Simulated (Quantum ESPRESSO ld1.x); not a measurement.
Am II, configuration [Rn] 5f7 7s1. Method: scalar-relativistic Kohn-Sham, rPW86 exchange with PBE correlation, spin-unpolarised, spherical densities, point nucleus; computed with ld1.x of Quantum ESPRESSO 7.5.

Unscreened Slater integrals over Kohn-Sham orbitals (cm^-1).

\begin{tabular}{lr}
integral & value \\ \hline
F0(5f,5f) & 150460 \\
F2(5f,5f) & 72619 \\
F4(5f,5f) & 46752 \\
F6(5f,5f) & 34094 \\
F0(5f,7s) & 67156 \\
G3(5f,7s) & 4771.6 \\
F0(5f,6p) & 124980 \\
F2(5f,6p) & 56085 \\
G2(5f,6p) & 39574 \\
G4(5f,6p) & 28555 \\
F0(5f,6s) & 144630 \\
G3(5f,6s) & 46630 \\
F0(7s,7s) & 53575 \\
F0(7s,6p) & 65452 \\
G1(7s,6p) & 6877.8 \\
F0(7s,6s) & 67055 \\
G0(7s,6s) & 2624.0 \\
F0(6p,6p) & 113210 \\
F2(6p,6p) & 61646 \\
F0(6p,6s) & 124690 \\
G1(6p,6s) & 76447 \\
F0(6s,6s) & 142260 \\
\end{tabular}

Derived for the open shells (J is the average intra-shell exchange parameter used in DFT+U). 5f: F4/F2 = 0.644, F6/F2 = 0.469, J = (286 F2 + 195 F4 + 250 F6)/6435 = 5969 cm^-1.

The run behind this took 0.84 s (wall time) on one thread (processor not recorded).
